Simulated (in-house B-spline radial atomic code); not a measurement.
Whole-atom quantities along the 7-electron series, configuration [He] 2s2 2p3. Breit and QED terms are first order and not part of the total energy; the density at the nucleus is averaged over the nuclear charge. Computed with a radial B-spline atomic code at the basis-set limit: Dirac-Hartree-Fock, average of the configuration, finite nuclei.

For ions that NIST doesn't list, the configuration is carried over from the isoelectronic series.

| ion | Z | E/Z² (Eh) | Σ<r²> (bohr²) | n(0)/Z³ (bohr⁻³) | Lamb diamagnetic shielding (ppm) | repulsion over attraction | Breit energy (eV) | vacuum polarisation (eV) | Dirac less non-relativistic energy (Eh) |
| --- | --- | --- | --- | --- | --- | --- | --- | --- | --- |
| Cm89+ | 96 | -1.822 | 0.015493 | 8.0816 | 7431.87 | 0.01243 | 630.36 | -264.84 | -2231.43 |
| Bk90+ | 97 | -1.8295 | 0.015054 | 8.5062 | 7578.45 | 0.012259 | 653.87 | -281.82 | -2344.78 |
| Cf91+ | 98 | -1.8372 | 0.014629 | 8.9302 | 7728.66 | 0.012091 | 678.12 | -299.81 | -2463.02 |
| Es92+ | 99 | -1.8451 | 0.014218 | 9.403 | 7883.23 | 0.011925 | 703.16 | -319.06 | -2586.73 |
| Fm93+ | 100 | -1.8532 | 0.013819 | 9.8745 | 8041.77 | 0.011761 | 728.97 | -339.47 | -2715.73 |
| Md94+ | 101 | ? | ? | ? | ? | ? | ? | ? | ? |
| No95+ | 102 | -1.8701 | 0.013056 | 10.98 | 8373.6 | 0.011439 | 783.2 | -384.72 | -2991.86 |
| Lr96+ | 103 | -1.8788 | 0.012691 | 11.53 | 8546.27 | 0.011282 | 811.59 | -409.41 | -3138.81 |
| Rf97+ | 104 | -1.8877 | 0.012337 | 12.176 | 8725.02 | 0.011125 | 840.98 | -436.03 | -3292.83 |
| Db98+ | 105 | -1.897 | 0.011994 | 12.866 | 8909.45 | 0.010971 | 871.34 | -464.49 | -3453.79 |
| Sg99+ | 106 | -1.9064 | 0.01166 | 13.604 | 9099.89 | 0.010817 | 902.71 | -494.93 | -3622 |
| Bh100+ | 107 | -1.9162 | 0.011336 | 14.394 | 9296.68 | 0.010666 | 935.14 | -527.5 | -3797.82 |
| Hs101+ | 108 | -1.9262 | 0.01102 | 15.268 | 9500.61 | 0.010515 | 968.71 | -562.52 | -3981.87 |
| Mt102+ | 109 | ? | ? | ? | ? | ? | ? | ? | ? |
| Ds103+ | 110 | -1.947 | 0.010416 | 16.969 | 9926.77 | 0.010221 | 1039.08 | -638.85 | -4373.26 |
| Rg104+ | 111 | -1.9579 | 0.010126 | 18.015 | 10153 | 0.010075 | 1076.24 | -681.77 | -4583.38 |
| Cn105+ | 112 | ? | ? | ? | ? | ? | ? | ? | ? |
| Fl107+ | 114 | -1.9926 | 0.0093033 | 21.471 | 10882 | 0.0096449 | 1195.66 | -829.23 | -5271.91 |
| Mc108+ | 115 | -2.0049 | 0.0090432 | 22.855 | 11145.3 | 0.0095032 | 1238.47 | -886.23 | -5523.55 |
| Lv109+ | 116 | -2.0176 | 0.0087902 | 24.269 | 11418.1 | 0.0093634 | 1282.78 | -946.98 | -5786.18 |
| Ts110+ | 117 | -2.0307 | 0.0085436 | 25.84 | 11703.2 | 0.0092241 | 1328.83 | -1012.7 | -6061.65 |
| Og111+ | 118 | -2.0443 | 0.0083033 | 27.532 | 12000.5 | 0.0090858 | 1376.64 | -1083.45 | -6350.11 |

Q: Fill in the row of Md94+.

A: E/Z² (Eh): -1.8615; Σ<r²> (bohr²): 0.013431; n(0)/Z³ (bohr⁻³): 10.409; Lamb diamagnetic shielding (ppm): 8205.27; repulsion over attraction: 0.011599; Breit energy (eV): 755.65; vacuum polarisation (eV): -361.36; Dirac less non-relativistic energy (Eh): -2850.76.

Q: Fill in the row of Mt102+.

A: E/Z² (Eh): -1.9364; Σ<r²> (bohr²): 0.010714; n(0)/Z³ (bohr⁻³): 16.069; Lamb diamagnetic shielding (ppm): 9709.7; repulsion over attraction: 0.010368; Breit energy (eV): 1003.28; vacuum polarisation (eV): -599.27; Dirac less non-relativistic energy (Eh): -4173.05.

Q: Fill in the row of Cn105+.

A: E/Z² (Eh): -1.9691; Σ<r²> (bohr²): 0.0098446; n(0)/Z³ (bohr⁻³): 19.083; Lamb diamagnetic shielding (ppm): 10386.8; repulsion over attraction: 0.0099303; Breit energy (eV): 1114.64; vacuum polarisation (eV): -727.46; Dirac less non-relativistic energy (Eh): -4802.6.

Q: With what power of Z does the column «Dirac less non-relativistic energy (Eh)» change over this range?

A: A fit of the logarithm of its size against log Z from Z = 96 to 118 has slope 5.06. An unscreened hydrogenic electron would give 4 at low Z; screening makes the apparent power larger near the neutral end, and relativity raises it again at high Z.

Run times: 44 timed runs behind this took 0.02 to 0.64 s of wall time each (median 0.14 s), on one thread (processor not recorded).
